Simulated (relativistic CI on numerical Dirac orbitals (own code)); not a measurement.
**Forbidden lines of At78+**

Computed by Dirac-Coulomb-Breit CI, orbitals from a KLI potential per configuration, model QED, unscaled Slater integrals (own radial code, finite nucleus).

Configuration list (outside the closed core 1s2): 2s2.2p3, 2s.2p4, 2p5, 2s2.2p2.3s, 2p4.3s, 2s2.2p2.3p, 2p4.3p, 2p4.3d, 2s2.2p2.3d, 2s.2p3.3s, 2s.2p3.3p, 2s.2p3.3d, 2s2.2p2.4s, 2s2.2p2.4p, 2s2.2p2.4d, 2s2.2p2.4f, 2s2.2p.3s2, 2s2.2p.3s.3p, 2s2.2p.3s.3d, 2s2.2p2.5s, 2s.2p3.4s, 2s2.2p.3p2, 2s2.2p2.5p, 2s2.2p2.5d, 2s2.2p2.5f, 2s2.2p2.5g, 2s.2p3.4p, 2s2.2p.3p.3d, 2s.2p3.4d, 2s.2p3.4f, 2s.2p2.3s2, 2s2.2p.3d2, 2s.2p2.3s.3p, 2s.2p2.3s.3d, 2s.2p2.3p2, 2s.2p2.3p.3d. Levels of other configurations are missing.

| λ vac (nm) | Lower | Upper | Type | A (s⁻¹) | gf | Branching (%) |
| --- | --- | --- | --- | --- | --- | --- |
| 0.07257 | 2s2.2p3 2P°_3/2 [1] | 2s2.2p2.4f 2F°_7/2 [89] | E2 | 1.36e+13 | 8.61e-03 | 2.4 |
| 0.07710 | 2s2.2p3 4S°_3/2 [2] | 2s.2p3.3d 4D°_7/2 [190] | E2 | 2.27e+13 | 1.62e-02 | 15.5 |
| 0.07716 | 2s2.2p3 2D°_5/2 [3] | 2s.2p3.3d 2G°_9/2 [192] | E2 | 2.36e+13 | 2.10e-02 | 24.5 |
| 0.07729 | 2s2.2p3 2P°_3/2 [1] | 2s.2p3.3d 2F°_7/2 [78] | E2 | 1.93e+13 | 1.39e-02 | 2.4 |
| 0.07777 | 2s2.2p3 2D°_5/2 [3] | 2s.2p3.3d 4F°_9/2 [180] | E2 | 9.25e+12 | 8.39e-03 | 43.6 |
| 0.07787 | 2s2.2p3 4S°_3/2 [2] | 2s.2p3.3d 4D°_7/2 [173] | E2 | 1.10e+13 | 7.97e-03 | 10.6 |
| 0.07800 | 2s2.2p3 4S°_3/2 [2] | 2s.2p3.3d 4D°_3/2 [168] | E2 | 1.31e+13 | 4.77e-03 | 2.1 |
| 0.07802 | 2s2.2p3 2D°_5/2 [3] | 2s.2p3.3d 6D°_9/2 [171] | E2 | 1.36e+12 | 1.25e-03 | 10.8 |
| 0.07811 | 2s2.2p3 2D°_5/2 [3] | 2s.2p3.3d 2G°_7/2 [169] | E2 | 4.84e+12 | 3.54e-03 | 4.5 |
| 0.07818 | 2s2.2p3 2P°_3/2 [1] | 2s.2p3.3d 4D°_1/2 [72] | E2 | 1.62e+13 | 2.96e-03 | 2.8 |
| 0.07824 | 2s2.2p3 2P°_3/2 [1] | 2s.2p3.3d 2F°_5/2 [71] | E2 | 1.02e+13 | 5.62e-03 | 5.0 |
| 0.07826 | 2s2.2p3 2P°_3/2 [1] | 2s.2p3.3d 2D°_3/2 [70] | E2 | 9.83e+12 | 3.61e-03 | 2.5 |
| 0.07838 | 2s2.2p3 2P°_1/2 [4] | 2s.2p3.3d 2F°_5/2 [170] | E2 | 1.29e+13 | 7.10e-03 | 5.0 |
| 0.07867 | 2s2.2p3 2D°_5/2 [3] | 2s.2p3.3d 2G°_9/2 [155] | E2 | 1.70e+13 | 1.57e-02 | 53.8 |
| 0.07876 | 2s2.2p3 2P°_3/2 [1] | 2s.2p3.3d 2F°_7/2 [66] | E2 | 1.60e+13 | 1.19e-02 | 17.4 |
| 0.07881 | 2s2.2p3 2P°_3/2 [1] | 2s.2p3.3d 4D°_5/2 [64] | E2 | 9.69e+12 | 5.41e-03 | 3.2 |
| 0.08102 | 2s2.2p3 4S°_3/2 [2] | 2s2.2p2.3p 4D°_7/2 [118] | E2 | 2.67e+12 | 2.10e-03 | 14.7 |
| 0.08114 | 2s2.2p3 2D°_5/2 [3] | 2s2.2p2.3p 2D°_5/2 [119] | E2 | 2.62e+12 | 1.55e-03 | 13.4 |
| 0.08117 | 2s2.2p3 2P°_3/2 [1] | 2s2.2p2.3p 2D°_5/2 [42] | E2 | 2.58e+12 | 1.53e-03 | 21.8 |
| 0.08136 | 2s2.2p3 2P°_3/2 [1] | 2s2.2p2.3p 2F°_7/2 [40] | E2 | 3.32e+12 | 2.63e-03 | 27.8 |
| 0.08139 | 2s2.2p3 2P°_3/2 [1] | 2s2.2p2.3p 2D°_3/2 [39] | E2 | 3.04e+12 | 1.21e-03 | 24.8 |
| 0.08146 | 2s.2p4 4P_5/2 [5] | 2s.2p3.3p 4F_9/2 [139] | E2 | 3.55e+12 | 3.53e-03 | 17.2 |
| 0.09890 | 2s2.2p3 2D°_5/2 [3] | 2s2.2p2.3p 2F°_7/2 [40] | E2 | 2.32e+12 | 2.72e-03 | 19.4 |
| 0.09893 | 2s2.2p3 2P°_3/2 [1] | 2s2.2p2.3p 2P°_3/2 [18] | E2 | 3.26e+12 | 1.91e-03 | 33.0 |
| 0.09920 | 2s.2p4 4P_5/2 [5] | 2s.2p3.3p 4D_7/2 [59] | E2 | 2.17e+12 | 2.56e-03 | 3.0 |
| 0.10507 | 2s2.2p3 2D°_5/2 [3] | 2s2.2p2.3p 2P°_3/2 [28] | E2 | 3.55e+12 | 2.35e-03 | 35.0 |
| 0.10546 | 2s2.2p3 2P°_3/2 [8] | 2s2.2p2.3p 2D°_5/2 [92] | E2 | 4.45e+12 | 4.45e-03 | 47.6 |
| 0.10549 | 2s2.2p3 4S°_3/2 [2] | 2s2.2p2.3p 4D°_3/2 [26] | E2 | 3.81e+12 | 2.54e-03 | 75.5 |
| 0.10559 | 2s2.2p3 2D°_5/2 [3] | 2s2.2p2.3p 2F°_5/2 [27] | E2 | 3.61e+12 | 3.62e-03 | 56.5 |
| 0.10574 | 2s2.2p3 2P°_3/2 [1] | 2s2.2p2.3p 2P°_1/2 [17] | E2 | 6.39e+12 | 2.14e-03 | 94.5 |

Terms are leading LS components. Brackets give the number of a level in order of energy, since labels repeat. The list gives strong lines, with weight on those to low levels, among the lowest 400 of 1461 levels, so that lines to higher ones, which can be the strongest, are missing. Levels whose partners in the same complex of configurations lie outside the list can be far off, and so can their lines. Rates are taken at the computed energies, electric ones in the length gauge.

At this charge energies of transitions that change n are usually good to better than 1 %, and those within a shell (Δn = 0) to a few per cent.

LS names give the leading component of a level, which can be under half, so a name can repeat, a term be missing and a line seem to break the LS rules.

Time and hardware: the calculation behind this needed 2.7 s (wall time) on one thread (processor not recorded).
